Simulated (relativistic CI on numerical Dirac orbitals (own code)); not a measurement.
# What each ingredient does to the levels of Hs70+

Base calculation: Dirac-Coulomb-Breit CI, separate exchange-only KLI orbitals for each configuration, a model potential for QED, unscaled Slater integrals.

Configuration list (outside the closed core [Ar] 3d10): 4s²4p⁶4d², 4s²4p⁶4d4f, 4s²4p⁵4d³, 4s²4p⁵4d²4f, 4s4p⁶4d³, 4s4p⁶4d²4f, 4s²4p⁶4f5s, 4s²4p⁶4d5s, 4s²4p⁶4d5p, 4s²4p⁶4d5d, 4s²4p⁵4d²5s, 4s²4p⁶4d5f, 4s²4p⁶5s5p, 4s²4p⁶4d5g, 4s²4p⁶4d6s, 4s4p⁶4d²5s, 4s²4p⁶4f², 4s²4p⁵4f³, 4s4p⁶4f³, 4p⁶4d⁴, 4p⁵4d⁵, 4p⁵4d⁴4f, 4s²4p⁶4f5p, 4s²4p⁵4f²5p, 4s4p⁶4f²5p, 4s²4p⁶5s², 4s²4p⁵4f5s², 4s4p⁶4f5s², 4s²4p⁶5p², 4s²4p⁵4f5p², 4s4p⁶4f5p², 4s4p⁶4d5s², 4s4p⁵4d4f5s², 4p⁶4d4f5s². Double excitations out of closed p, d and f shells are left out; levels of such configurations are missing from the list, as are those of other unlisted configurations, and high levels can miss mixing partners. These lack a partner that the ground configuration has and come out too high: 4s²4p⁵4d²5s, 4s4p⁶4d²5s.

Variants: (1) P86 correlation estimate; (2) Breit term removed; (3) configuration mixing switched off. Shifts of the energy above 4s²4p⁶4d² ³F2, in eV, for the lowest level and the first level of each name with at least 55 % of one term (blank where a level changes its place among those of its configuration and J or its character, or is not in the variant):

```tsv
Level	Base	Δ(1)	Δ(2)	Δ(3)
4s²4p⁶4d² ³F2	0.000	0.000	0.000	0.000
4s²4p⁶4d² ³P0	16.110	0.000	-0.362	+0.319
4s²4p⁶4d² ³F3	132.582	+0.001	+2.126	-0.016
4s²4p⁶4d² ¹G4	142.256	+0.001	+2.445	+0.280
4s²4p⁶4d² ³P1	142.264	0.000	+1.747	+0.352
4s²4p⁶4d² ³F4	270.599	+0.001	+4.313	+0.113
4s²4p⁶4d² ¹S0	292.694	-0.003	+3.609	-0.105
4s²4p⁶4d4f ³H°4	472.927	+2.131	+3.471	-3.164
4s²4p⁶4d4f ³H°5	528.046	+1.983	+5.060	+0.346
4s²4p⁵4d³ ³I°7	565.625	+0.232	+6.458	-3.343
```

At this charge energies of transitions that change n are usually good to better than 1 %, and those within a shell (Δn = 0) to a few per cent.

Ionisation energy from the two ground configurations alone: base 5217.27 eV; P86 correlation estimate 5219.37 eV; Breit term removed 5223.08 eV. The NIST ASD value (theoretical) is 5220 eV.

LS names give the leading component of a level, which can be under half, so a name can repeat, a term be missing and a line seem to break the LS rules.

Timing: 4 timed runs behind this took 4.4 to 6.1 s of wall time each, on one thread of AMD EPYC 7R43 (Zen 3). The hosts were shared with other jobs.
